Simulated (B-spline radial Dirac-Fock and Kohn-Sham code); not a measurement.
Model: independent-particle radiative and Coulomb Auger rates from relativistic LDA hole-state orbitals, with Dirac-Fock energies. Program: an atomic code on a B-spline grid. Free neutral atoms.

Question: Order these holes by natural width, smallest first.
A. Mo L2 (2p1/2)
B. Kr K (1s)
C. Zr M5 (3d5/2)
D. Rg M5 (3d5/2)
E. Cs M5 (3d5/2)

Answer: C (0.0906 eV), E (0.685 eV), A (1.82 eV), B (2.66 eV), D (6.18 eV).

Values without a named source are computed, but for edge energies of neutral atoms, which are taken from tables.
